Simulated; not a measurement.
Values are calculated unless marked as measured or tabulated.
Bh+, configuration [Rn] 5f14 6d4.5 7s1.5 (fractional occupations, a model configuration). Level of theory: Dirac Kohn-Sham, PBEsol, spin-unpolarised, spherical densities, finite nucleus; open shells fill j = l - 1/2 first; Fermi nuclear charge, rms radius 5.97 fm (estimated from 0.836 A^(1/3) + 0.57 fm) (a radial shooting solver on a logarithmic mesh with Libxc functionals).

Radial electron density D(r) = 4 pi r^2 rho(r):

r (bohr)  D(r) (e/bohr)
0.001918          103.7
0.002621          132.4
0.00358           159.8
0.004891          179.7
0.006682          185.3
0.009129          175.1
0.01247           160.0
0.01704           161.4
0.02328           189.1
0.0318            214.2
0.04344           198.4
0.05935           176.7
0.08108           205.2
0.1108            204.7
0.1513            150.3
0.2067            162.0
0.2824            139.0
0.3859            71.91
0.5271            64.99
0.7202            49.76
0.9839            27.51
1.344             13.94
1.836             6.093
2.509             2.552
3.427            0.8340
4.682            0.1397
6.396          0.008895
8.738         0.0001491

D(r) has 5 maxima, at r = 0.00632, 0.0334, 0.0952, 0.228, 0.523 bohr, and minima at 0.0144, 0.0584, 0.165, 0.456 bohr, inside which lie 2.18, 10.63, 30.33, 63.72 electrons.

Time and hardware: the run behind this needed 0.28 s of wall time on one thread (processor not recorded).
